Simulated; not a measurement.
Values are calculated unless marked as measured or tabulated.
Minus the highest occupied eigenvalue as an estimate of the ionisation energy, Fr20+ to Fr39+. The LB94 potential has the -1/r tail that LDA and GGA lack but no energy functional. Level of theory: Dirac Kohn-Sham, LB94 model potential, spin-unpolarised, spherical densities, finite nucleus; open shells fill j = l - 1/2 first; Fermi nuclear charge, rms radius 5.6951 fm (a radial shooting solver on a logarithmic mesh with Libxc functionals).

| species | configuration | HOMO | -e(HOMO) (eV) | <r> (bohr) | IE, NIST (eV) | kind |
|---|---|---|---|---|---|---|
| Fr20+ | [Kr] 4d10 4f14 5s2 5p5 | 5p3/2 | 545.49 | 0.789 | 560 | theory |
| Fr21+ | [Kr] 4d10 4f14 5s2 5p4 | 5p3/2 | 575.16 | 0.782 | 590 | theory |
| Fr22+ | [Kr] 4d10 4f14 5s2 5p3 | 5p3/2 | 605.26 | 0.774 | 620 | theory |
| Fr23+ | [Kr] 4d10 4f14 5s2 5p2 | 5p1/2 | 684.46 | 0.713 | 690 | theory |
| Fr24+ | [Kr] 4d10 4f14 5s2 5p1 | 5p1/2 | 717.50 | 0.707 | 720 | theory |
| Fr25+ | [Kr] 4d10 4f14 5s2 | 5s1/2 | 807.73 | 0.683 | 810 | theory |
| Fr26+ | [Kr] 4d10 4f14 5s1 | 5s1/2 | 842.61 | 0.678 | 850 | theory |
| Fr27+ | [Kr] 4d10 4f14 | 4f7/2 | 956.84 | 0.381 | 910 | theory |
| Fr28+ | [Kr] 4d10 4f13 | 4f7/2 | 1012.7 | 0.376 | 980 | theory |
| Fr29+ | [Kr] 4d10 4f12 | 4f7/2 | 1069.8 | 0.372 | 1040 | theory |
| Fr30+ | [Kr] 4d10 4f11 | 4f7/2 | 1128.0 | 0.367 | 1110 | theory |
| Fr31+ | [Kr] 4d10 4f10 | 4f7/2 | 1187.3 | 0.363 | 1180 | theory |
| Fr32+ | [Kr] 4d10 4f9 | 4f7/2 | 1247.7 | 0.358 | 1250 | theory |
| Fr33+ | [Kr] 4d10 4f8 | 4f7/2 | 1309.2 | 0.354 | 1320 | theory |
| Fr34+ | [Kr] 4d10 4f7 | 4f7/2 | 1371.8 | 0.350 | 1380 | theory |
| Fr35+ | [Kr] 4d10 4f6 | 4f5/2 | 1445.9 | 0.342 | 1460 | theory |
| Fr36+ | [Kr] 4d10 4f5 | 4f5/2 | 1511.2 | 0.338 | 1530 | theory |
| Fr37+ | [Kr] 4d10 4f4 | 4f5/2 | 1577.5 | 0.335 | 1600 | theory |
| Fr38+ | [Kr] 4d10 4f3 | 4f5/2 | 1645.0 | 0.331 | 1670 | theory |
| Fr39+ | [Kr] 4d10 4f2 | 4f5/2 | 1713.5 | 0.328 | 1740 | theory |

Reference values: NIST Atomic Spectra Database (exp. = measured, semi-emp. = semi-empirical, theory = theoretical value adopted there). Spin polarisation and multiplet splitting are left out.

Beside tabulated values, note that spin-unpolarised runs miss the spin-polarisation part of the exchange energy of open shells.

Cost: 20 timed runs behind this took 0.2 to 0.25 s of wall time each (median 0.21 s), on one thread (processor not recorded).
